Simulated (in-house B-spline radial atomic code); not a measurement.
Orbital energies and mean radii along the 56-electron series, configuration 1s2 2s2 2p6 3s2 3p6 3d10 4s2 4p6 4d10 4f5/2(6) 4f7/2(4). The effective charge is n√(-2ε), a non-relativistic measure. Computed with a B-spline radial code for spherical atoms: Dirac-Hartree-Fock, jj configuration that fills j = l - 1/2 first, finite nuclei.

For ions that NIST doesn't list, the configuration is carried over from the isoelectronic series.

```csv
ion,Z,energy of 4p1/2 (Eh),mean radius of 4p1/2 (bohr),energy of 4f7/2 (Eh),mean radius of 4f7/2 (bohr),effective charge of 4p1/2
Th34+,90,-83.067,0.32241,-51.578,0.33958,51.557
Pa35+,91,-86.873,0.31644,-54.281,0.33285,52.725
U36+,92,-90.778,0.31063,-57.047,0.32639,53.897
Np37+,93,-94.785,0.30498,-59.876,0.3202,55.074
Pu38+,94,-98.894,0.29948,-62.767,0.31426,56.255
Am39+,95,-103.11,0.29411,-65.721,0.30855,57.441
Cm40+,96,-107.43,0.28888,-68.738,0.30305,58.632
Bk41+,97,-111.86,0.28378,-71.817,0.29776,59.829
Cf42+,98,-116.4,0.2788,-74.958,0.29266,61.031
Es43+,99,-121.05,0.27394,-78.161,0.28775,62.239
Fm44+,100,-125.82,0.26919,-81.426,0.283,63.453
Md45+,101,-130.71,0.26454,-84.754,0.27842,64.673
No46+,102,?,?,?,?,?
Lr47+,103,?,?,?,?,?
Rf48+,104,?,?,?,?,?
Db49+,105,-151.49,0.24695,-98.684,0.26155,69.625
Sg50+,106,-157.01,0.24277,-102.32,0.25767,70.883
```

Q: Fill in the row of No46+.

A: energy of 4p1/2 (Eh): -135.71; mean radius of 4p1/2 (bohr): 0.26; energy of 4f7/2 (Eh): -88.144; mean radius of 4f7/2 (bohr): 0.27399; effective charge of 4p1/2: 65.9.

Q: Fill in the row of Lr47+.

A: energy of 4p1/2 (Eh): -140.85; mean radius of 4p1/2 (bohr): 0.25556; energy of 4f7/2 (Eh): -91.595; mean radius of 4f7/2 (bohr): 0.26971; effective charge of 4p1/2: 67.135.

Q: Fill in the row of Rf48+.

A: energy of 4p1/2 (Eh): -146.1; mean radius of 4p1/2 (bohr): 0.25121; energy of 4f7/2 (Eh): -95.109; mean radius of 4f7/2 (bohr): 0.26557; effective charge of 4p1/2: 68.376.

Q: How does the screening of 4p1/2 change?

A: Z less the effective charge goes from 38.44 at Z = 90 to 35.12 at Z = 106; as the effective charge is taken from the energy by the non-relativistic formula, relativistic binding enters this too.

Timing: 17 timed runs behind this took 0.53 to 0.92 s of wall time each (median 0.82 s), on one thread (processor not recorded).
